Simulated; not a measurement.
Q: These are the eigenvalues of the occupied orbitals of an atom or ion with whole-number occupations (Ry). Calculated with a radial shooting solver on a logarithmic mesh with Libxc functionals: non-relativistic Kohn-Sham, SOGGA, spin-polarised, spherical densities, point nucleus.

orbital  eigenvalue
1s up     -8416.803
1s down   -8416.803
2s up     -1478.468
2s down   -1478.463
2p up     -1433.658
2p down   -1433.656
3s up     -380.0489
3s down   -379.9962
3p up     -357.7915
3p down   -357.7429
3d up     -316.1589
3d down   -316.1224
4s up     -98.69888
4s down   -98.67552
4p up     -88.18797
4p down   -88.16331
4d up     -68.51352
4d down   -68.48495
4f up     -41.05583
4f down   -41.01335
5s up     -21.42207
5s down   -21.25244
5p up     -17.18712
5p down   -17.01172
5d up      -9.69193
5d down    -9.50640
6s up      -2.83901
6s down    -2.72760
6p up      -1.68822
6p down    -1.60204
5f up      -0.97062
5f down    -0.79520
7s up      -0.24150
7s down    -0.23509

Which element is it, and in what charge state? The configuration may be excited. Open shells, if any, are filled with parallel spins first.

A: Z = 98, californium, charge 0: Cf in [Rn] 5f10 7s2. The list shows which subshells hold electrons but not how many an open one holds; the 1s level, -4208.4 hartree, gives Z - s = 91.7 by -(Z - s)^2/2, which with screening narrows Z to a few neighbours, and the depths of the outer levels then fix element, charge and occupations together.

Time and hardware: the calculation behind this took 0.43 s (wall time) on one thread (processor not recorded).
